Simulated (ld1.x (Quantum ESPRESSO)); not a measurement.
## Logarithmic derivatives: P (Z = 15), TM

| Item | Value |
| --- | --- |
| Element | phosphorus |
| Generator | ld1.x (Quantum ESPRESSO) 7.5 |
| Type | norm-conserving Troullier–Martins (Kleinman–Bylander form) |
| Functional | PBEsol |
| Relativity | scalar-relativistic |
| Frozen core | [He] |
| Valence charge | 13 |
| Reference configuration | 2s2 2p6 3s2 3p2.5 (charge +0.5) |
| Partial waves | 2s (bound): rc 0.50 bohr; 2p (bound): rc 0.75 bohr; 3d channel at 0.05 Ry: rc 0.80 bohr |
| Local potential | all-electron potential smoothed inside 0.50 bohr (lloc = -2) |
| Core correction | Bessel-smoothed model core inside 0.35 bohr |

Occupied shells without a wave of their own: 3p, 3s. They enter only through the test configuration that unscreens the potential, and ld1.x also counts them in the model core charge.

The phase is arctan(r·u′/u) with u = r·R(r), unwrapped; energies in Ry, scanned from -15 to 5 Ry. A pole is an energy at which the radial function vanishes at the test radius. The pseudo phase is shifted by a multiple of π to meet the all-electron one at the reference energy, and phase errors are pseudo minus all-electron; the curves can meet again beyond the range given. Levels narrower than the energy grid can be missing from the lists of poles.

Question: For each channel, where are the poles, and over which energies does the pseudopotential scatter like the atom?

Answer:

```json
{"channel": "s", "radius (bohr)": "0.90", "reference energy (Ry)": "-13.12", "poles, all-electron": "-10.59", "poles, pseudo": "-10.59", "unbroken range about the reference energy with phases within 0.05 rad": "the whole range", "phase error 1 Ry above the reference energy (rad)": "-0.000"}
{"channel": "p", "radius (bohr)": "0.90", "reference energy (Ry)": "-9.51", "poles, all-electron": "-7.48", "poles, pseudo": "-7.46", "unbroken range about the reference energy with phases within 0.05 rad": "the whole range", "phase error 1 Ry above the reference energy (rad)": "+0.001"}
{"channel": "d", "radius (bohr)": "0.90", "reference energy (Ry)": "0.05", "poles, all-electron": "none", "poles, pseudo": "none", "unbroken range about the reference energy with phases within 0.05 rad": "the whole range", "phase error 1 Ry above the reference energy (rad)": "+0.000"}
```

ld1.x takes every shell without a wave as core, so the model core holds the 3p, 3s electrons as well and exchange and correlation see them twice. This cancels in the reference configuration, but the file is broken for other ones, and its errors say nothing about a proper core correction.

Phases in the d channel:

| E (Ry) | all-electron | pseudo |
| --- | --- | --- |
| -15.00 | 1.295 | 1.295 |
| -14.52 | 1.291 | 1.291 |
| -14.04 | 1.287 | 1.287 |
| -13.56 | 1.283 | 1.283 |
| -13.08 | 1.278 | 1.278 |
| -12.60 | 1.273 | 1.273 |
| -12.12 | 1.268 | 1.268 |
| -11.64 | 1.263 | 1.263 |
| -11.16 | 1.258 | 1.258 |
| -10.68 | 1.252 | 1.252 |
| -10.20 | 1.246 | 1.246 |
| -9.72 | 1.239 | 1.239 |
| -9.24 | 1.232 | 1.232 |
| -8.76 | 1.225 | 1.225 |
| -8.28 | 1.218 | 1.218 |
| -7.80 | 1.210 | 1.210 |
| -7.32 | 1.201 | 1.201 |
| -6.84 | 1.192 | 1.192 |
| -6.36 | 1.182 | 1.182 |
| -5.88 | 1.171 | 1.171 |
| -5.40 | 1.160 | 1.160 |
| -4.92 | 1.148 | 1.148 |
| -4.44 | 1.135 | 1.135 |
| -3.96 | 1.120 | 1.120 |
| -3.48 | 1.105 | 1.105 |
| -3.00 | 1.088 | 1.088 |
| -2.52 | 1.069 | 1.069 |
| -2.04 | 1.048 | 1.048 |
| -1.56 | 1.026 | 1.026 |
| -1.08 | 1.000 | 1.000 |
| -0.60 | 0.972 | 0.972 |
| -0.12 | 0.941 | 0.941 |
| 0.36 | 0.905 | 0.905 |
| 0.84 | 0.864 | 0.864 |
| 1.32 | 0.817 | 0.817 |
| 1.80 | 0.763 | 0.764 |
| 2.28 | 0.702 | 0.702 |
| 2.76 | 0.630 | 0.630 |
| 3.24 | 0.546 | 0.546 |
| 3.72 | 0.449 | 0.450 |
| 4.20 | 0.338 | 0.339 |
| 4.68 | 0.212 | 0.213 |

Time and hardware: the calculation behind this needed 4.1 s of wall time on one thread (processor not recorded).
